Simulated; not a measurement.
```yaml
crystal:
  periodic: [true, true, true]
  atoms:
    - {symbol: F, position_ang: [2.005703, 0.744423, 1.535058]}
    - {symbol: C, position_ang: [0.687487, 0.669136, 1.319949]}
    - {symbol: C, position_ang: [0.152584, 0.116936, 0.240018]}
    - {symbol: Si, position_ang: [-1.704555, 0.116875, 0.141157]}
    - {symbol: Si, position_ang: [1.171067, -0.634021, -1.131655]}
    - {symbol: H, position_ang: [0.145368, 1.119833, 2.148066]}
    - {symbol: H, position_ang: [-2.216819, -1.274850, 0.038422]}
    - {symbol: H, position_ang: [-2.159580, 0.862166, -1.061823]}
    - {symbol: H, position_ang: [-2.260960, 0.759978, 1.361906]}
    - {symbol: H, position_ang: [0.823317, -2.074702, -1.251515]}
    - {symbol: H, position_ang: [0.806548, 0.030890, -2.410710]}
    - {symbol: H, position_ang: [2.626939, -0.491963, -0.894873]}
basis:
  gaussian: {orbitals: def2-SVPD}
hamiltonian: {xc: {name: r2SCAN0}}
```

```sh
$ dft run in.yaml --threads 4 --pin off --events-out ev --progress --plain --max-ram 10444MiB
```

Shortened log:

```
Error: YAML parse error: error: line 2 column 3: crystal: missing field `lattice` (a structure is typed as `lattice` and `atoms`, a molecule's as `atoms` in Å alone, or read from a run's directory, `checkpoint`)
 --> <input>:2:3
1 | crystal:
2 |   periodic: [true, true, true]
3 |   atoms:
4 |     - {symbol: F, position_ang: [2.005703, 0.744423, 1.535058]}
```

Q: What is wrong with this run?

A: The molecule is marked periodic without a cell. The input was rejected before any iteration.
